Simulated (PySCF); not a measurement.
This PySCF input asks for the NMR shieldings of SMILES N#C[C@@H]1[C@H]2C[AsH][C@@H]1C2, C$_{6}$H$_{8}$AsN; the geometry comes from GFN2-xTB.

```python
import basis_set_exchange as bse
import numpy as np
from pyscf import gto, dft
from pyscf.prop import nmr

atoms = """
N    -0.337003   -2.798684   -1.801856
C    -0.479662   -1.885888   -1.126003
C    -0.647451   -0.748604   -0.271334
C     0.106210    0.504549   -0.761088
C    -0.366408    1.654934    0.116959
As   -0.216961    0.868734    1.958888
C     0.361526   -0.715777    0.894573
C     1.354148   -0.077888   -0.088767
H    -1.711904   -0.623745   -0.038692
H     0.122949    0.721607   -1.830548
H    -1.383095    1.973061   -0.126482
H     0.292759    2.521061    0.006574
H    -1.666981    0.431947    2.057474
H     0.621265   -1.643633    1.403689
H     2.078285    0.639923    0.306440
H     1.864724   -0.812650   -0.711237
"""
names = dict.fromkeys(["N", "C", "As", "H"], "pcSseg-1")
basis = {el: gto.basis.parse(bse.get_basis(n, elements=[el], fmt="nwchem")) for el, n in names.items()}
mol = gto.M(atom=atoms, basis=basis, charge=0, verbose=0)
mf = dft.RKS(mol, xc="PBE0")
mf.grids.level = 2
mf.grids.alignment = dft.numint.BLKSIZE   # the property module wants whole blocks of grid points
mf.conv_tol = 1e-9
mf.kernel()

calc = nmr.RKS(mf)   # GIAO
C = mf.mo_coeff
Co = C[:, mf.mo_occ > 0]
resp = mf.gen_response(singlet=True, hermi=2)
def vind(x):   # induced exchange potential for any number of trial vectors
    d = np.einsum("pi,xij,qj->xpq", C, 2 * x.reshape(-1, C.shape[1], Co.shape[1]), Co, optimize=True)
    return np.einsum("xpq,pi,qj->xij", resp(d - d.transpose(0, 2, 1)), C, Co, optimize=True).ravel()
mo1, _ = nmr.rhf.solve_mo1(calc, with_cphf=vind)
sigma = calc.kernel(mo1)
for i, s in enumerate(sigma):   # ppm
    w = np.linalg.eigvalsh((s + s.T) / 2)
    print("%2d %-2s iso %8.1f  s11 %8.1f  s22 %8.1f  s33 %8.1f" % (i, mol.atom_pure_symbol(i), w.mean(), *w))
```

**Question.** What are the results?

**Answer.** 
```
 0 N  iso    -33.5  s11   -202.1  s22   -187.3  s33    289.0
 1 C  iso     61.2  s11    -58.3  s22    -51.2  s33    293.1
 2 C  iso    144.8  s11    126.9  s22    151.4  s33    156.1
 3 C  iso    141.8  s11    122.0  s22    144.4  s33    158.9
 4 C  iso    161.6  s11    149.5  s22    153.9  s33    181.5
 5 As iso   1492.6  s11   1272.4  s22   1545.0  s33   1660.5
 6 C  iso    144.2  s11    131.3  s22    143.2  s33    158.2
 7 C  iso    150.0  s11    139.1  s22    152.5  s33    158.5
 8 H  iso     29.4  s11     21.6  s22     30.2  s33     36.3
 9 H  iso     28.8  s11     23.3  s22     27.3  s33     35.7
10 H  iso     29.4  s11     24.6  s22     26.1  s33     37.6
11 H  iso     29.7  s11     24.2  s22     26.8  s33     38.0
12 H  iso     28.1  s11     21.6  s22     23.1  s33     39.6
13 H  iso     28.8  s11     23.5  s22     26.9  s33     35.9
14 H  iso     30.6  s11     24.8  s22     28.4  s33     38.5
15 H  iso     28.9  s11     24.8  s22     27.5  s33     34.4
```

These numbers come from an equivalent density-fitted implementation of the same equations, which agrees with the script to about 0.01 ppm for H and up to a few tenths of a ppm for heavy atoms, so last digits may differ.

Relativistic effects, spin–orbit coupling among them, are left out; they matter for As and for the light atoms bonded to it.

Size and cost of the density-fitted run: 200 basis functions, 86 s wall time on 1 thread of an Arm Neoverse N1, shared host; peak memory 1 GiB.
